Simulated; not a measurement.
The mean radii <r> (bohr) of the occupied orbitals of an atom or ion are listed with their occupations. Calculated with a radial shooting solver on a logarithmic mesh with Libxc functionals: scalar-relativistic Kohn-Sham, Slater X-alpha with alpha = 0.667, spin-unpolarised, spherical densities, finite nucleus; Fermi nuclear charge, rms radius of each element as measured or else 0.836 A^(1/3) + 0.57 fm.

| orbital | occ. | <r> |
|---|---|---|
| 1s | 2 | 0.01181 |
| 2s | 2 | 0.04953 |
| 2p | 6 | 0.04752 |
| 3s | 2 | 0.1282 |
| 3p | 6 | 0.1346 |
| 3d | 10 | 0.1231 |
| 4s | 2 | 0.2750 |
| 4p | 6 | 0.3005 |
| 4d | 10 | 0.3104 |
| 4f | 14 | 0.2996 |
| 5s | 2 | 0.5557 |
| 5p | 6 | 0.6318 |
| 5d | 10 | 0.7293 |
| 6s | 2 | 1.229 |
| 6p | 6 | 1.591 |
| 5f | 13 | 1.096 |
| 7s | 2 | 3.865 |

Name the element and its charge.

Answer. Z = 101, mendelevium, charge 0: Md in [Rn] 5f13 7s2. The 1s radius gives Z: for a bare nucleus <r> = (2 gamma + 1)/(2Z) with gamma = sqrt(1 - (Z/c)^2), 0.01164 bohr for Z = 101, and screening makes it slightly larger (0.01181 here). The occupations add up to 101, and the charge is Z minus that.

The run behind this needed 0.18 s (wall time) on one thread (processor not recorded).
